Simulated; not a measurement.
The fermium ion Fm6+, 94 electrons, occupied as [Xe] 4f14 5d10 5f9 6s1 6p6 (not the ground configuration). All-electron calculation, scalar-relativistic Kohn-Sham, LDA (Slater exchange, Perdew-Wang correlation), spin-polarised, spherical densities, finite nucleus; open shells are filled with parallel spins first (spin-orbit coupling, left out, can overturn this in heavy ions); Fermi nuclear charge, rms radius 5.89 fm (estimated from 0.836 A^(1/3) + 0.57 fm). Program: a radial shooting solver on a logarithmic mesh with Libxc functionals.

Normalised radial functions P(r) = r R(r), r in bohr:

r	6p up	6p down
0.000891	0.0030	0.0029
0.001188	0.0046	0.0045
0.001598	0.0073	0.0072
0.002131	0.0115	0.0112
0.002842	0.0178	0.0174
0.003791	0.0274	0.0268
0.005056	0.0416	0.0408
0.006744	0.0621	0.0609
0.008995	0.0902	0.0884
0.012	0.1256	0.1231
0.01613	0.1656	0.1623
0.02151	0.1969	0.1930
0.02869	0.2002	0.1962
0.03827	0.1481	0.1451
0.05104	0.0229	0.0224
0.06808	-0.1501	-0.1471
0.0908	-0.2725	-0.2670
0.1211	-0.2055	-0.2013
0.1628	0.0924	0.0907
0.2172	0.3661	0.3589
0.2896	0.2610	0.2555
0.3863	-0.2300	-0.2259
0.5152	-0.5605	-0.5490
0.6872	-0.2262	-0.2202
0.9166	0.5271	0.5176
1.222	0.9969	0.9841
1.644	0.8616	0.8667
2.192	0.4333	0.4491
2.924	0.1223	0.1318
3.9	0.0170	0.0192

6p up: eigenvalue -100.20 eV, 4 radial nodes at r = 0.0532, 0.151, 0.342, 0.753 bohr, <r> = 1.42 bohr, 90 % of the charge inside 2.01 bohr. 6p down: eigenvalue -97.544 eV, 4 radial nodes at r = 0.0532, 0.151, 0.342, 0.753 bohr, <r> = 1.44 bohr, 90 % of the charge inside 2.04 bohr.

Timing: the run behind this took 0.69 s on one thread (processor not recorded).
